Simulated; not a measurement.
Reaction (isomerisation): `BC(=C)O[SiH2]F` → `OC1[SiH2]CB1F`

Computed with an electronic-structure code on PBE0-D4/def2-TZVP structures; ΔE is electronic, products minus reactants. CBS: MP2 limit from def2 TZ/QZ plus the TZ coupled-cluster correction, frozen cores. DFT in def2-TZVPP. B3LYP here is the variant with VWN-RPA as its local correlation; programs differ in this. One conformer a species, not always the lowest.

| level | ΔE (kJ/mol) |
| --- | --- |
| PBE-D4 | 20.7 |
| B3LYP-D4 | 68.3 |
| PBE0 | 22.9 |
| CCSD(T)/def2-TZVPP | 58.7 |

Problem. What does CCSD(T)/CBS give? (Best estimate.)

Solution. The program gave: +59.5 kJ/mol. The listed levels differ from it by -38.8, 8.8, -36.6, -0.8 kJ/mol.

Largest T1 diagnostic among the species: 0.013.

In def2-TZVPP, CCSD(T) changes the Hartree–Fock value by −50.7 kJ/mol (the triples alone add −3.4 kJ/mol) and MP2 changes it by −55.0 kJ/mol.

CCSD(T)/CBS has its own doubt, a few kJ/mol and more with outer-core shells, so smaller differences from it don't rank the levels.

Wall-clock times of runs on species here (12 atoms): PBE-D4/def2-TZVPP single point (2 runs), 2.5 to 3.2 s each; CCSD(T)/def2-TZVPP single point (2 runs), 3.8 to 5.3 min each. They ran on 4 threads of Arm Neoverse V1 or Arm Neoverse V2. The hosts were shared with other jobs. The program was a development build.
